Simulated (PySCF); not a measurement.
Members of the series N+XY, Y = methyl; each row names its spin state. All species are isolated molecules in the gas phase. One relaxed conformer stands for each flexible species; it need not be the lowest. Strings in code marks are SMILES.

These are PySCF with PBE-D3(BJ)/def2-TZVP // B3LYP-D3(BJ)/def2-TZVP values and carry that method's errors. 

```csv
species,highest occupied spin orbital (eV)
"X = methyl, multiplicity 1 (`C[N+]C` (singlet; the order of the spin states depends on the level))",–
"X = methyl, multiplicity 3 (`C[N+]C` (triplet; the order of the spin states depends on the level))",-13.13
"X = cyano, multiplicity 3 (`C[N+]C#N` (lower triplet))",?
"X = vinyl, multiplicity 1 (`C=C[N+]C` (singlet; the order of the spin states depends on the level; C–C–N–C torsion 180°))",–
```

Task: Complete the blanks.

Result: 
- X = cyano, multiplicity 3 (`C[N+]C#N` (lower triplet)), highest occupied spin orbital (eV): -14.43
